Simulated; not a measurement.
Pa V, 87 electrons, occupied as [Rn] 5f1 (the NIST ground configuration).

All-electron calculation, Dirac Kohn-Sham, LDA (Slater exchange, Perdew-Wang correlation), spin-unpolarised, spherical densities, finite nucleus; open shells fill j = l - 1/2 first; Fermi nuclear charge, rms radius 5.6995 fm. Program: a radial shooting solver on a logarithmic mesh with Libxc functionals.

Energy parts (hartree):
| part | energy |
|---|---|
| total | -27270.1881 |
| kinetic | 33150.2233 |
| electron-nucleus | -70046.2801 |
| Hartree | 10079.6854 |
| exchange-correlation | -453.8168 |

Orbitals (lengths in bohr, moments of r in powers of bohr; <r^-3> diverges for s and p1/2; r(max) is where P^2 peaks):
[
 {"orbital": "1s1/2", "occ.": "2", "eigenvalue (hartree)": "-4137.371", "<r^2>": "0.0002706", "<r^-3>": "-", "r(max)": "0.008297", "small-component weight": "1.24e-01"},
 {"orbital": "2s1/2", "occ.": "2", "eigenvalue (hartree)": "-770.7598", "<r^2>": "0.003992", "<r^-3>": "-", "r(max)": "0.04942", "small-component weight": "2.92e-02"},
 {"orbital": "2p1/2", "occ.": "2", "eigenvalue (hartree)": "-743.9443", "<r^2>": "0.002753", "<r^-3>": "-", "r(max)": "0.03533", "small-component weight": "2.93e-02"},
 {"orbital": "2p3/2", "occ.": "4", "eigenvalue (hartree)": "-610.8696", "<r^2>": "0.003919", "<r^-3>": "33930", "r(max)": "0.04414", "small-component weight": "2.49e-02"},
 {"orbital": "3s1/2", "occ.": "2", "eigenvalue (hartree)": "-194.8522", "<r^2>": "0.02582", "<r^-3>": "-", "r(max)": "0.1394", "small-component weight": "9.99e-03"},
 {"orbital": "3p1/2", "occ.": "2", "eigenvalue (hartree)": "-182.4662", "<r^2>": "0.02319", "<r^-3>": "-", "r(max)": "0.1290", "small-component weight": "9.96e-03"},
 {"orbital": "3p3/2", "occ.": "4", "eigenvalue (hartree)": "-151.9024", "<r^2>": "0.02934", "<r^-3>": "8372", "r(max)": "0.1466", "small-component weight": "8.66e-03"},
 {"orbital": "3d3/2", "occ.": "4", "eigenvalue (hartree)": "-131.8489", "<r^2>": "0.02204", "<r^-3>": "1489", "r(max)": "0.1127", "small-component weight": "8.55e-03"},
 {"orbital": "3d5/2", "occ.": "6", "eigenvalue (hartree)": "-125.6048", "<r^2>": "0.02368", "<r^-3>": "1153", "r(max)": "0.1174", "small-component weight": "8.23e-03"},
 {"orbital": "4s1/2", "occ.": "2", "eigenvalue (hartree)": "-50.27460", "<r^2>": "0.1202", "<r^-3>": "-", "r(max)": "0.3104", "small-component weight": "3.61e-03"},
 {"orbital": "4p1/2", "occ.": "2", "eigenvalue (hartree)": "-44.68242", "<r^2>": "0.1199", "<r^-3>": "-", "r(max)": "0.3062", "small-component weight": "3.52e-03"},
 {"orbital": "4p3/2", "occ.": "4", "eigenvalue (hartree)": "-36.74909", "<r^2>": "0.1479", "<r^-3>": "2194", "r(max)": "0.3406", "small-component weight": "3.01e-03"},
 {"orbital": "4d3/2", "occ.": "4", "eigenvalue (hartree)": "-27.71976", "<r^2>": "0.1478", "<r^-3>": "365.1", "r(max)": "0.3284", "small-component weight": "2.80e-03"},
 {"orbital": "4d5/2", "occ.": "6", "eigenvalue (hartree)": "-26.25536", "<r^2>": "0.1567", "<r^-3>": "275.2", "r(max)": "0.3384", "small-component weight": "2.68e-03"},
 {"orbital": "4f5/2", "occ.": "6", "eigenvalue (hartree)": "-14.38861", "<r^2>": "0.1518", "<r^-3>": "67.30", "r(max)": "0.2883", "small-component weight": "2.34e-03"},
 {"orbital": "4f7/2", "occ.": "8", "eigenvalue (hartree)": "-14.01098", "<r^2>": "0.1563", "<r^-3>": "63.07", "r(max)": "0.2927", "small-component weight": "2.29e-03"},
 {"orbital": "5s1/2", "occ.": "2", "eigenvalue (hartree)": "-12.16157", "<r^2>": "0.5205", "<r^-3>": "-", "r(max)": "0.6471", "small-component weight": "1.15e-03"},
 {"orbital": "5p1/2", "occ.": "2", "eigenvalue (hartree)": "-9.99940", "<r^2>": "0.5670", "<r^-3>": "-", "r(max)": "0.6663", "small-component weight": "1.06e-03"},
 {"orbital": "5p3/2", "occ.": "4", "eigenvalue (hartree)": "-8.13645", "<r^2>": "0.7001", "<r^-3>": "513.3", "r(max)": "0.7386", "small-component weight": "8.88e-04"},
 {"orbital": "5d3/2", "occ.": "4", "eigenvalue (hartree)": "-4.95165", "<r^2>": "0.8951", "<r^-3>": "70.06", "r(max)": "0.8016", "small-component weight": "6.99e-04"},
 {"orbital": "5d5/2", "occ.": "6", "eigenvalue (hartree)": "-4.67544", "<r^2>": "0.9524", "<r^-3>": "52.11", "r(max)": "0.8256", "small-component weight": "6.62e-04"},
 {"orbital": "6s1/2", "occ.": "2", "eigenvalue (hartree)": "-2.98487", "<r^2>": "2.439", "<r^-3>": "-", "r(max)": "1.372", "small-component weight": "2.92e-04"},
 {"orbital": "6p1/2", "occ.": "2", "eigenvalue (hartree)": "-2.33874", "<r^2>": "2.973", "<r^-3>": "-", "r(max)": "1.491", "small-component weight": "2.40e-04"},
 {"orbital": "6p3/2", "occ.": "4", "eigenvalue (hartree)": "-1.99931", "<r^2>": "3.707", "<r^-3>": "92.36", "r(max)": "1.667", "small-component weight": "1.95e-04"},
 {"orbital": "5f5/2", "occ.": "1", "eigenvalue (hartree)": "-1.41244", "<r^2>": "2.252", "<r^-3>": "5.892", "r(max)": "1.078", "small-component weight": "3.07e-04"},
 {"orbital": "5f7/2", "occ.": "0", "eigenvalue (hartree)": "-1.38104", "<r^2>": "2.339", "<r^-3>": "5.430", "r(max)": "1.097", "small-component weight": "2.96e-04"}
]

The highest occupied level is 5f5/2 at -38.434 eV. Summed over all electrons, <r^2> = 47.41 bohr^2, which gives a Langevin (diamagnetic) susceptibility term of -37.6 x 10^-6 cm^3/mol. The density falls to 0.001 e/bohr^3 at r = 3.47 bohr. For comparison, the ionisation energy in NIST's Atomic Spectra Database is 44.3 eV (theoretical). In exact Kohn-Sham theory the highest level is minus the ionisation energy, but local and semilocal functionals leave it too shallow, through self-interaction and a potential that decays too fast; potentials with the right tail come closer. The electron density at the nucleus is 5.698e+06 e/bohr^3.

Beside tabulated values, note that spin-unpolarised runs miss the spin-polarisation part of the exchange energy of open shells.

Run time: the run behind this took 0.17 s of wall time on one thread of Arm Neoverse V2. The host was shared, so the time is rough.
